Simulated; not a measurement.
Geometry optimisation, RKS PBE/def2-SVP.

input.yaml

```yaml
crystal:
  periodic: [false, false, false]
  atoms:
    - { symbol: "N", position_ang: [-1.8489, -0.0952, -0.6453] }
    - { symbol: Si, position_ang: [-0.2699, -0.7797, -0.5383] }
    - { symbol: Al, position_ang: [0.5861, -0.7344, 1.6594] }
    - { symbol: Si, position_ang: [1.3717, 0.7225, -0.1] }
    - { symbol: F, position_ang: [0.7059, 2.2742, 0.0501] }
    - { symbol: H, position_ang: [-1.948, 0.4355, -1.5896] }
    - { symbol: H, position_ang: [-1.9255, 0.706, 0.0674] }
    - { symbol: H, position_ang: [0.0792, -1.8604, -1.4694] }
    - { symbol: H, position_ang: [0.6946, -1.2443, 3.2218] }
    - { symbol: H, position_ang: [2.6378, 0.5247, -0.653] }
basis:
  gaussian: { orbitals: def2-SVP }
hamiltonian:
  xc: pbe
relax:
  f_tol: 0.015
  max_steps: 40
```

Command:

```bash
$ dft run input.yaml --threads 2 --pin off --max-ram 3072MiB --backend cpu --events-out ev --progress --plain --runs-dir out
```

Problem. Where does it end, and by what steps?

Solution. It did not converge within its limit. After 39 steps the energy has fallen by 1.274 eV; H8 moved furthest, 1.61 Å.

```csv
step,energy less start (eV),largest force component (eV/Å),accepted
0,0.0000,2.702,yes
2,-0.6019,1.476,yes
4,-0.7115,0.458,yes
6,-0.7348,0.162,yes
8,-0.7924,0.618,yes
10,-0.9207,0.644,yes
12,-1.0137,0.805,yes
14,-1.0630,0.111,yes
16,-1.0652,0.293,no
18,-1.0724,0.103,yes
20,-1.0760,0.098,yes
22,-1.0798,0.134,yes
24,-1.0836,0.078,yes
26,-1.0863,0.135,yes
28,-1.0907,0.235,yes
30,-1.1610,0.307,yes
32,-1.2178,0.697,yes
34,-1.2543,0.326,yes
36,-1.2696,0.158,yes
38,-1.2739,0.056,yes
39,-1.2735,0.074,no
```

```xyz
10
Properties=species:S:1:pos:R:3
N -2.097 0.003 -0.943
Si -0.678 0.060 0.035
Al 0.789 -0.661 1.714
Si 1.516 0.783 -0.132
F 1.838 2.388 0.116
H -2.106 0.181 -1.950
H -3.007 -0.291 -0.581
H 0.363 -1.299 0.011
H 1.000 -1.618 2.983
H 2.464 0.404 -1.250
```

Time of the run: 43 s on 2 threads of Intel(R) Xeon(R) 6975P-C (Granite Rapids), on a shared host, peak memory 0.17 GiB.
